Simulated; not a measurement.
Reaction (redistribution): `CC1=[N+](C)[Zn-]([CH3])[N]1C` + `[AlH2][CH2][CH2][GeH3]` → `[CH3][Zn][CH2][CH2][GeH3]` + `CC1=[N+](C)[AlH2-][N]1C`

Calculated with an electronic-structure code (gas phase, PBE0-D4/def2-TZVP geometries, no zero-point term in ΔE). CCSD(T)/CBS is the MP2 limit (def2-TZVPP, def2-QZVPP) plus CCSD(T) − MP2 in def2-TZVPP, frozen cores. DFT in def2-TZVPP. B3LYP here is the variant with VWN-RPA as its local correlation; programs differ in this. For Ge outer-core shells are correlated without core-valence functions, which leaves a few kJ/mol of doubt a bond. Scalar relativity is left out up to krypton. Each species was taken in one conformer, which may not be the lowest.

`CC1=[N+](C)[Zn-]([CH3])[N]1C`:

Cartesian coordinates in Å:
```
C -1.625 -1.552 -0.435
C -0.570 -0.530 -0.160
N 0.328 -0.679 0.801
C 0.356 -1.831 1.652
Zn 1.174 1.110 0.328
C 2.565 2.426 0.704
N -0.427 0.600 -0.831
C -1.277 0.985 -1.920
H -2.231 -1.714 0.460
H -1.161 -2.510 -0.684
H -2.280 -1.257 -1.253
H 1.181 -1.735 2.358
H -0.563 -1.950 2.244
H 0.511 -2.769 1.100
H 2.183 3.444 0.595
H 2.955 2.315 1.718
H 3.401 2.310 0.010
H -0.948 1.953 -2.300
H -1.242 0.282 -2.763
H -2.330 1.099 -1.625
```

`[AlH2][CH2][CH2][GeH3]`:

Z-matrix (Å, degrees):
```
C
C 1 1.531
Al 1 1.962 2 116.0
H 1 1.099 2 110.6 3 -122.7
H 1 1.099 2 110.7 3 122.8
Ge 2 1.963 1 113.0 3 -179.9
H 2 1.094 1 111.2 3 58.8
H 2 1.094 1 111.2 3 -58.7
H 3 1.591 1 120.1 2 179.4
H 3 1.591 1 120.2 2 -0.6
H 6 1.541 2 109.5 1 -59.1
H 6 1.542 2 112.2 1 -179.9
H 6 1.541 2 109.5 1 59.3
```

`[CH3][Zn][CH2][CH2][GeH3]`:

Cartesian coordinates in Å:
```
C -1.989 1.395 -1.878
Zn -0.731 0.093 -1.173
C 0.522 -1.258 -0.496
C 0.666 -1.320 1.027
Ge 1.255 0.395 1.762
H -1.547 2.395 -1.889
H -2.288 1.149 -2.900
H -2.894 1.437 -1.265
H 1.498 -1.064 -0.957
H 0.205 -2.234 -0.885
H 1.380 -2.090 1.342
H -0.284 -1.566 1.510
H 0.249 1.480 1.302
H 1.322 0.409 3.300
H 2.637 0.780 1.200
```

`CC1=[N+](C)[AlH2-][N]1C`:

Cartesian coordinates in Å:
```
C 0.254 0.683 -1.552
C 0.052 0.095 -0.198
N 0.304 -1.168 0.116
C 0.816 -2.136 -0.809
Al -0.311 -0.845 1.918
N -0.426 0.757 0.846
C -0.806 2.140 0.812
H 1.076 0.194 -2.073
H 0.451 1.753 -1.491
H -0.652 0.542 -2.151
H 1.822 -1.884 -1.168
H 0.884 -3.102 -0.310
H 0.169 -2.265 -1.685
H -1.721 -1.507 2.259
H 0.838 -0.827 3.023
H -1.208 2.420 1.786
H -1.583 2.345 0.067
H 0.042 2.804 0.608
```

```
             level  ΔE (kJ/mol)  difference from CCSD(T)/CBS
            PBE-D4       -108.9                         -6.7
         r2SCAN-D4       -110.2                         -8.0
           PBE0-D4       -107.8                         -5.6
          B3LYP-D4       -107.7                         -5.5
           ωB97X-V       -105.7                         -3.5
           ωB97M-V       -106.6                         -4.4
            B2PLYP       -105.0                         -2.8
               PBE       -107.5                         -5.3
            r2SCAN       -110.0                         -7.8
              PBE0       -106.6                         -4.4
             B3LYP       -105.3                         -3.1
     HF/def2-TZVPP        -91.4                         10.8
    MP2/def2-TZVPP       -109.5                         -7.3
SCS-MP2/def2-TZVPP       -105.8                         -3.6
   CCSD/def2-TZVPP       -101.6                          0.6
CCSD(T)/def2-TZVPP       -102.2                          0.0
     HF/def2-QZVPP        -90.6                         11.6
    MP2/def2-QZVPP       -109.2                         -7.0
SCS-MP2/def2-QZVPP       -105.6                         -3.4
      HF/CBS(def2)        -90.5                         11.7
     MP2/CBS(def2)       -109.5                         -7.3
    CCSD/CBS(def2)       -101.6                          0.6
       CCSD(T)/CBS       -102.2                            0
```

Largest T1 diagnostic among the species: 0.014.

In def2-TZVPP, CCSD(T) changes the Hartree–Fock value by −10.8 kJ/mol (the triples alone add −0.6 kJ/mol) and MP2 changes it by −18.1 kJ/mol.

CCSD(T)/CBS has its own doubt, a few kJ/mol and more with outer-core shells, so smaller differences from it don't rank the levels.

Wall-clock times of runs on species here (13 to 20 atoms): PBE0-D4/def2-TZVPP single point (4 runs), 4.5 to 20 s each on 2 to 4 threads, plus one NVIDIA H100 GPU for 3 of the runs; r2SCAN-D4/def2-TZVPP single point (4 runs), 7 to 22 s each on 2 to 4 threads, plus one NVIDIA H100 GPU for 3 of the runs; wB97X-V/def2-TZVPP single point (4 runs), 6 to 16 s each on 2 to 4 threads, plus one NVIDIA H100 GPU for 3 of the runs; wB97M-V/def2-TZVPP single point (4 runs), 7 to 16 s each on 2 to 4 threads, plus one NVIDIA H100 GPU for 3 of the runs; PBE0-D4/def2-TZVP relaxation (4 runs), 27 to 60 s each on 2 to 4 threads, plus one NVIDIA H100 GPU for 3 of the runs; PBE0-D4/def2-TZVP vibrational analysis, 3.3 min on one NVIDIA H100 GPU, with 2 threads. They ran on AMD EPYC 7R13 or Arm Neoverse V1. The hosts and some GPUs were shared, so the times are rough. The program was a development build.
